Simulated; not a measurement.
Reactions of CH5ClO2Si, SMILES `CO[SiH](O)Cl`.

Program: an electronic-structure code. Geometries: PBE0-D4/def2-TZVP. ΔE: electronic, gas phase. CBS: MP2 limit from def2 TZ/QZ plus the TZ coupled-cluster correction, frozen cores. This one scheme is used for every species, atoms too. DFT in def2-TZVPP. No spin–orbit coupling; open shells (•) take unrestricted orbitals. Spin–orbit coupling would lower the free atoms: a little for F. Each species was taken in one conformer, which may not be the lowest.

| reaction | HF/CBS(def2) (kcal/mol) | PBE-D4 (kcal/mol) | CCSD(T)/CBS(def2) (kcal/mol) |
| --- | --- | --- | --- |
| `CO[SiH](O)Cl` + `[OH]`• → `CO[SiH]([O])Cl`• + H₂O | 6.9 | -0.3 | 5.0 |
| `CO[SiH](O)Cl` → H• + `CO[Si](O)Cl`• | 81.5 | 93.3 | 101.9 |
| `CO[SiH](O)Cl` → `CO[Si]Cl` + H₂O | 62.6 | 53.2 | 58.4 |
| `CO[SiH](O)Cl` + H₂S → `CO[SiH](O)S` + HCl | 14.3 | 10.4 | 11.5 |
| `CO[SiH](O)Cl` + `[OH]`• → `CO[Si](O)Cl`• + H₂O | -5.9 | -30.5 | -24.6 |
| `CO[SiH](O)Cl` + `O[SiH2]O` → `CO[SiH](O)O[SiH2]O` + HCl | -7.7 | -3.6 | -6.6 |
| `CO[SiH](O)Cl` → HCl + `CO[Si]O` | 60.8 | 55.2 | 58.8 |
| `CO[SiH](O)Cl` + `[SiH3]`• → `CO[Si](O)Cl`• + SiH₄ | 5.4 | 2.0 | 4.7 |
| `CO[SiH](O)Cl` + silanol → `CO[SiH](O)O[SiH3]` + HCl | -8.5 | -3.0 | -5.9 |
| `CO[SiH](O)Cl` + F• → `CO[Si](O)Cl`• + H–F | -15.3 | -47.7 | -40.5 |

Largest T1 diagnostic: 0.015, for `[SiH3]`•.

Wall-clock times of runs on species here (2 to 15 atoms): PBE0-D4/def2-TZVPP single point (17 runs), 0.15 to 20 s each on 2 to 4 threads, plus one NVIDIA H100 GPU for 2 of the runs; PBE0-D4/def2-TZVP vibrational analysis (11 runs), 0.8 to 85 s each on 2 to 4 threads. They ran on AMD EPYC 7R13 or Arm Neoverse V1 (where recorded). Some hosts and some GPUs were shared, so the times are rough. The program was a development build.
